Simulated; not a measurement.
Consider the atomization: `CC[O][GeH]([F])[F]` → 2 C• + 2 F• + Ge• + 6 H• + O•.

Isolated molecules relaxed with PBE0-D4/def2-TZVP; ΔE leaves out vibrations. CCSD(T)/CBS adds triple-zeta CCSD(T) − MP2 to the extrapolated MP2 energy (def2 sets, frozen cores). This one scheme is used for every species, atoms too. DFT in def2-TZVPP. No spin–orbit coupling; open shells (•) take unrestricted orbitals. Spin–orbit coupling would lower the free atoms: a little for C, F, O; clearly for Ge. Bonds to Ge are less sure, by a few kJ/mol each and by 10 to 20 or more in all where they break to atoms, as the def2 sets lack core-valence functions. Scalar relativity is left out up to krypton. Each species was taken in one conformer, which may not be the lowest.

`CC[O][GeH]([F])[F]`:

Cartesian coordinates in Å:
```
C 1.607 0.494 -1.026
C 0.500 0.541 -0.006
O -0.291 -0.637 -0.147
Ge -1.667 -0.910 0.882
F -2.714 0.454 0.780
F -2.509 -2.218 0.167
H 2.232 1.387 -0.946
H 1.193 0.449 -2.035
H 2.235 -0.385 -0.872
H -0.124 1.429 -0.157
H 0.920 0.597 1.007
H -1.383 -1.202 2.351
```

What is ΔE at CCSD(T)/CBS? (An estimate is asked.)

Computed: +47.24 eV.

What do these levels give: BLYP-D4, ωB97X-V, CAM-B3LYP, MP2/def2-TZVPP, SCS-MP2/def2-TZVPP, HF/def2-QZVPP? (An estimate is asked.)

The calculation gave: BLYP-D4 46.87, ωB97X-V 47.24, CAM-B3LYP 47.07, MP2/def2-TZVPP 47.24, SCS-MP2/def2-TZVPP 46.78, HF/def2-QZVPP 34.21 eV.

Largest T1 diagnostic among the species: 0.012.

Leaving LDA and LC-ωPBE aside and taking each functional with its dispersion term where it has one, the values, not all of them listed here, spread over 2.61 eV, from BHLYP-D4 to PBE-D4. LDA lies +6.63 eV from PBE without D4, its usual overbinding. The D4 term adds +0.36 eV with B3LYP and +0.19 eV with PBE0; it sums over pairs of atoms, weighted by their polarisabilities, and B3LYP, whose exchange is more repulsive, gets the larger term. From r2SCAN to r2SCAN0 (25 % exact exchange), in def2-TZVPP and without D4, ΔE moves by −0.96 eV: exact exchange takes away binding that semilocal exchange gives to molecules.

B3LYP here is the variant with VWN-RPA as its local correlation; programs differ in this.

For atomizations the MP2-based limit and the directly extrapolated one differ by several kJ/mol either way, and by 10 to 25 for some Ge, Se and Sn compounds, so smaller differences from it don't rank the levels.

Wall times of runs on species here (12 atoms): PBE0-D4/def2-TZVPP single point, 17 s; PBE-D4/def2-TZVPP single point, 17 s; MP2/def2-QZVPP single point, 18 s; wB97X-V/def2-TZVPP single point, 19 s; CCSD(T)/def2-TZVPP single point, 22 s; PBE0-D4/def2-TZVP vibrational analysis, 2.6 min. They ran on one NVIDIA H100 GPU, with 2 threads (processor not recorded). Some GPUs were shared with other jobs. The program was a development build.
